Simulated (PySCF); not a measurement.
A PySCF script (with the pyscf-properties extension) for the NMR shieldings of `InChI=1S/C5H7BCl2O2/c1-4(5(2)9)3-10-6(7)8/h1,3H2,2H3`, on a GFN2-xTB geometry:

```python
import basis_set_exchange as bse
import numpy as np
from pyscf import gto, dft
from pyscf.prop import nmr

atoms = """
C    -0.084532   -1.336805    0.385040
C    -0.159241   -0.135403   -0.176971
C     1.039238    0.581138   -0.750983
O     2.277786   -0.015068   -0.406344
B     2.872753    0.063626    0.773869
Cl    2.210743    0.977907    2.113184
Cl    4.365863   -0.783711    0.967963
C    -1.425308    0.642790   -0.327859
C    -2.665873    0.064534    0.296996
O    -1.434461    1.692543   -0.928066
H    -0.942414   -1.840525    0.791941
H     0.852926   -1.864042    0.453797
H     0.983746    0.567990   -1.844424
H     1.013308    1.624275   -0.415925
H    -3.494260    0.750494    0.141873
H    -2.513249   -0.085008    1.362763
H    -2.904024   -0.892705   -0.160247
"""
names = dict.fromkeys(["C", "O", "B", "Cl", "H"], "pcSseg-1")
basis = {el: gto.basis.parse(bse.get_basis(n, elements=[el], fmt="nwchem")) for el, n in names.items()}
mol = gto.M(atom=atoms, basis=basis, charge=0, verbose=0)
mf = dft.RKS(mol, xc="PBE0")
mf.grids.level = 2
mf.grids.alignment = dft.numint.BLKSIZE   # the property module wants whole blocks of grid points
mf.conv_tol = 1e-9
mf.kernel()

calc = nmr.RKS(mf)   # GIAO
C = mf.mo_coeff
Co = C[:, mf.mo_occ > 0]
resp = mf.gen_response(singlet=True, hermi=2)
def vind(x):   # induced exchange potential for any number of trial vectors
    d = np.einsum("pi,xij,qj->xpq", C, 2 * x.reshape(-1, C.shape[1], Co.shape[1]), Co, optimize=True)
    return np.einsum("xpq,pi,qj->xij", resp(d - d.transpose(0, 2, 1)), C, Co, optimize=True).ravel()
mo1, _ = nmr.rhf.solve_mo1(calc, with_cphf=vind)
sigma = calc.kernel(mo1)
for i, s in enumerate(sigma):   # ppm
    print("%2d %-2s %9.2f" % (i, mol.atom_pure_symbol(i), np.trace(s) / 3))
```

Problem. What does it print?

Solution. 
```
 0 C      56.07
 1 C      34.53
 2 C     115.26
 3 O     163.08
 4 B      68.13
 5 Cl    790.39
 6 Cl    788.86
 7 C     -14.73
 8 C     158.85
 9 O    -330.90
10 H      25.30
11 H      25.59
12 H      26.76
13 H      26.40
14 H      29.54
15 H      29.09
16 H      29.06
```

These numbers come from an equivalent density-fitted implementation of the same equations, which agrees with the script to about 0.01 ppm for H and up to a few tenths of a ppm for heavy atoms, so last digits may differ.

Size and cost of the density-fitted run: 219 basis functions, 63 s wall time on 1 thread of an Arm Neoverse V1, shared host; peak memory 0.98 GiB.
